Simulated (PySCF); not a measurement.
Point groups of optimised structures. Method used: PySCF, PBE0-D3(BJ)/def2-SVP geometry optimisation, gas phase. The symmetry is that of the one conformer found, every atom within 0.08 Å of its image; none is proved a minimum here. Atoms past krypton carry def2 core potentials.

(1) What symmetry has `[CH3:1][CH2:2][O:3][SiH2:4][O:5][CH:6]([CH3:7])[CH3:8]` with C1–C2–O3–Si4 144°, C2–O3–Si4–O5 92°, O3–Si4–O5–C6 -63°, Si4–O5–C6–C7 97°?

(2) What symmetry has Cu(CNMe)F (`C[N+]#[C-]->[Cu][F]`)?

(3) `[H]/[P:5]=[C:3](\[CH:2]=[CH2:1])[F:4]` with C1–C2–C3–F4 0°: symmetry, top, dipole?

(4) `[F:1][CH:2]([Br:3])[Br:4]`: symmetry, top, dipole?

(5) InH2(CH2SiH3), `[SiH3][CH2][InH2]`: symmetry, top, dipole?

Results:

(1) C1; asymmetric top; symmetry number 1; this conformer is chiral (no improper operation); dipole 2.03 D; A, B, C = 3051, 842.1, 717.6 MHz.

(2) C3v; prolate symmetric top; symmetry number 3; 6 operations, which sort the 8 atoms into 6 sets; dipole 9.43 D, along the axis; A, B, C = 156367, 1140, 1140 MHz.

(3) Cs; asymmetric top; symmetry number 1; 2 operations, which sort the 9 atoms into 9 sets; dipole 2.20 D, in the ab plane, which is the mirror; A, B, C = 8954, 2619, 2027 MHz.

(4) Cs; near-prolate asymmetric top; symmetry number 1; 2 operations, which sort the 5 atoms into 4 sets; dipole 1.19 D, in the bc plane, which is the mirror; A, B, C = 5552, 1233, 1031 MHz; heavy atoms equivalent by symmetry: Br3/Br4.

(5) Cs; near-prolate asymmetric top; symmetry number 1; 2 operations, which sort the 10 atoms into 7 sets; dipole 1.01 D, in the ab plane, which is the mirror; A, B, C = 16792, 1580, 1524 MHz.

Timing: 5 timed runs behind this (PBE0-D3(BJ)/def2-SVP geometry optimisation; inputs of 5 to 22 atoms) took 16 s to 6 min of wall time each (median 23 s), on one thread of various AMD EPYC and Arm Neoverse processors (where recorded). Some hosts were shared, so the times are rough.
